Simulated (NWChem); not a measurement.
```
                  SMILES   formula       geometry optimised at
-  ---------------------  --------  --------------------------
A               OC1CCCC1    C5H10O               PBE0/def2-SVP
B     [CH3][Al]([F])[SH]   CH4AlFS               PBE0/def2-SVP
C  [NH2][Sc]([NH2])[NH2]    ScN3H6               PBE0/def2-SVP
D    [CH3][Al]([OH])[Cl]  CH4AlClO  B3LYP/6-31G* (spherical d)
```

Task: Rank by dipole moment, lowest first, as NWChem gives it at B3LYP/6-31G*. Flexible species stand in one conformer each, which need not be the lowest.

Result: C (0.00 D), D (0.98 D), A (1.71 D), B (2.86 D)
